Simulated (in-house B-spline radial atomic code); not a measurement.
Radial electron density of Cm+, [Rn] 5f7 7s2. Method: scalar-relativistic (X2C) Hartree-Fock, spin-polarised, averaged over the determinants with the given up and down occupations, Fermi nucleus of rms radius 5.81532 fm. Calculated with an all-electron radial atomic-structure program (B-spline basis).

One-electron X2C: radii and densities carry no picture-change correction, so inner-shell <1/r> comes out high (for 1s by about 2 % at Z = 33, 5 % at 54, 10 % at 75, 30 % at 118) and <r> low.

Columns: r (bohr), 4πr²n(r) (electrons per bohr), bar.

```
0.000208    8.225 ##
0.000264    10.99 ###
0.000333    14.44 ###
0.000422    18.91 ####
0.000533    24.49 ######
0.000674    31.52 #######
0.000853    40.26 #########
 0.00108    50.94 ############
 0.00136    63.37 ###############
 0.00173    78.42 ##################
 0.00218     94.5 ######################
 0.00276    111.7 ##########################
 0.00349    128.3 ##############################
 0.00442    142.2 #################################
 0.00559    150.8 ###################################
 0.00707      152 ###################################
 0.00894    145.3 ##################################
  0.0113    133.6 ###############################
  0.0143    123.5 #############################
  0.0181    124.6 #############################
  0.0229    142.3 #################################
  0.0289    170.5 #######################################
  0.0366    190.5 ############################################
  0.0463    183.8 ##########################################
  0.0585      159 #####################################
   0.074    150.7 ###################################
  0.0936    173.3 ########################################
   0.118    183.9 ##########################################
    0.15    147.6 ##################################
   0.189    115.7 ###########################
    0.24    129.3 ##############################
   0.303    130.7 ##############################
   0.383    86.28 ####################
   0.485    50.79 ############
   0.613    44.89 ##########
   0.776    37.36 #########
   0.981    24.44 ######
    1.24    15.96 ####
    1.57     10.1 ##
    1.99    5.029 #
    2.51     2.13 
    3.18    1.068 
    4.02   0.6199 
    5.08   0.2663 
    6.43   0.0657 
    8.13 0.008115 
    10.3 0.0004094 
      13 7.393e-06
```

On this grid the curve has 4 maxima, near 0.00707, 0.0366, 0.118, 0.303 bohr.

The 7s down radial function P(r) = rR(r), positive near the nucleus:

```csv
r (bohr),P
0.000208,0.01465
0.000333,0.01938
0.000533,0.02516
0.000853,0.03208
0.00136,0.03982
0.00218,0.04759
0.00349,0.05295
0.00559,0.05133
0.00894,0.03584
0.0143,0.0006105
0.0229,-0.0469
0.0366,-0.06632
0.0585,-0.002703
0.0936,0.09028
0.15,0.00575
0.24,-0.128
0.383,0.09163
0.613,0.1113
0.981,-0.2669
1.57,-0.05952
2.51,0.4957
4.02,0.5433
6.43,0.1884
10.3,0.01544
```

Run time: the calculation behind this took 0.96 s on one thread (processor not recorded).
